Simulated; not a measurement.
Reactions of CH$_{5}$FOSi$_{2}$ (`FC1O[SiH]1[SiH3]`).

Calculated with an electronic-structure code (gas phase, PBE0-D4/def2-TZVP geometries, no zero-point term in ΔE). CCSD(T)/CBS is the MP2 limit (def2-TZVPP, def2-QZVPP) plus CCSD(T) − MP2 in def2-TZVPP, frozen cores. This one scheme is used for every species, atoms too. DFT in def2-TZVPP. No spin–orbit coupling; open shells (•) take unrestricted orbitals. Spin–orbit coupling would lower the free atoms: a little for C, F, O, Si. Bonds to Ge are less sure, by a few kJ/mol each and by 10 to 20 or more in all where they break to atoms, as the def2 sets lack core-valence functions. Scalar relativity is left out up to krypton. Each species was taken in one conformer, which may not be the lowest.

```
                                                                   reaction  ωB97X-V (kcal/mol)  PBE-D4 (kcal/mol)  MP2/CBS(def2) (kcal/mol)
                      `F[C@H]1O[Si@H]1[SiH3]` → C• + F• + 5 H• + O• + 2 Si•               816.7              826.0                     824.7
            `F[C@H]1O[Si@H]1[SiH3]` + `BOCO` → `BOCO[SiH3]` + `FC1O[SiH2]1`               -17.9              -12.0                     -20.2
             `F[C@H]1O[Si@H]1[SiH3]` + NH₃ → `N[C@H]1O[Si@@H]1[SiH3]` + H–F                -2.5               -3.3                      -7.6
    `F[C@H]1O[Si@H]1[SiH3]` + `S[SiH2]S` → `[SiH3]S[SiH2]S` + `FC1O[SiH2]1`               -13.1              -10.9                     -16.7
`F[C@H]1O[Si@H]1[SiH3]` + `C=N[SiH2]N` → `C=N[SiH2]N[SiH3]` + `FC1O[SiH2]1`               -11.1               -6.4                     -13.5
                         `F[C@H]1O[Si@H]1[SiH3]` → `FC1O[SiH2]1` + `[SiH2]`                60.5               61.9                      61.1
            `F[C@H]1O[Si@H]1[SiH3]` + GeH₄ → `F[C@H]1O[Si@H]1[GeH3]` + SiH₄                -3.2               -2.7                      -4.6
                     `F[C@H]1O[Si@H]1[SiH3]` + H₂ → `[SiH3][SiH]1CO1` + H–F               -16.9              -15.8                     -22.1
            `F[C@H]1O[Si@H]1[SiH3]` + `COCS` → `COCS[SiH3]` + `FC1O[SiH2]1`               -11.7               -9.1                     -14.7
                        `F[C@H]1O[Si@H]1[SiH3]` + H₂ → `FC1O[SiH2]1` + SiH₄                -4.0                0.4                      -3.4
```

Task: Give the CCSD(T)/CBS values in the same order. (Best estimate.)

Result: the program gave: 810.4, -18.3, -5.4, -13.9, -11.7, 57.8, -3.9, -20.6, -12.3, -3.4 kcal/mol.

Largest T1 diagnostic: 0.016, for `F[C@H]1O[Si@H]1[SiH3]`.

Wall-clock times of runs on species here (2 to 13 atoms): PBE-D4/def2-TZVPP single point (19 runs), 0.1 to 3.6 s each on 2 to 4 threads; PBE0-D4/def2-TZVPP single point (19 runs), 0.05 to 4.4 s each on 2 to 4 threads; CCSD(T)/def2-QZVPP single point (7 runs), 0.15 to 33 s each on 2 threads, plus one NVIDIA H100 GPU for one of the runs; MP2/def2-QZVPP single point (12 runs), 13 to 33 s each on 2 to 4 threads; CCSD(T)/def2-TZVPP single point (19 runs), 0.1 s to 4.1 min each on 2 to 4 threads, plus one NVIDIA H100 GPU for one of the runs; PBE0-D4/def2-TZVP vibrational analysis (15 runs), 0.15 s to 3.5 min each on 2 to 4 threads. They ran on various AMD EPYC, Arm Neoverse and Intel Xeon processors (where recorded). Some hosts and some GPUs were shared, and the program was a development build.
